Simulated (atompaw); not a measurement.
**lanthanum: PAW (atompaw) pseudisation with PBE, scalar-relativistic reference atom.**

* Element: La (Z = 57)
* Generator: atompaw 4.2.0.5
* Type: PAW
* Functional: PBE
* Relativity: scalar-relativistic
* Frozen core: [Kr] 4d10
* Valence charge: 11
* Reference configuration: 4f0 5s2 5p6 5d1 6s2 6p0
* Partial waves: 5s (bound): rc 1.85 bohr; 6s (bound): rc 3.00 bohr; 5p (bound): rc 2.90 bohr; 6p (bound, empty): rc 3.00 bohr; 5d (bound): rc 3.00 bohr; 5d channel at 2.9 Ry: rc 3.00 bohr; 4f (bound, empty): rc 2.10 bohr; 4f channel at 2.85 Ry: rc 2.10 bohr
* Local potential: troulliermartins scheme with l = 4 at 0 Ry, radius 2.70 bohr
* Core correction: smooth core density matched at 2.05 bohr
* Augmentation charge: besselshape compensation charge, radius 2.30 bohr; PAW radius 3.00 bohr; waves and projectors: custom rrkj gramschmidtortho

All-electron outer shells of the reference configuration (PBE, scalar-relativistic, ld1.x):

| shell | level (eV) | outermost node (bohr) | outermost maximum (bohr) |
| --- | --- | --- | --- |
| 4p | -200.00 | 0.34 | 0.63 |
| 4d | -103.85 | 0.32 | 0.68 |
| 5s | -38.92 | 0.77 | 1.41 |
| 5p | -22.40 | 0.83 | 1.58 |
| 4f | -4.35 | – | 0.75 |
| 6s | -3.68 | 1.86 | 3.84 |
| 5d | -3.09 | 0.95 | 2.21 |
| 6p | -1.35 | 2.21 | 4.93 |

(1) Does this generation succeed?

Results:

(1) No. atompaw 4.2.0.5 stopped with "atompaw: The overlap operator has at least one negative eigenvalue!": the overlap operator built from these waves and projectors is not positive definite.

Time and hardware: the atompaw run behind this lasted 7.9 s of wall time on one thread (processor not recorded).
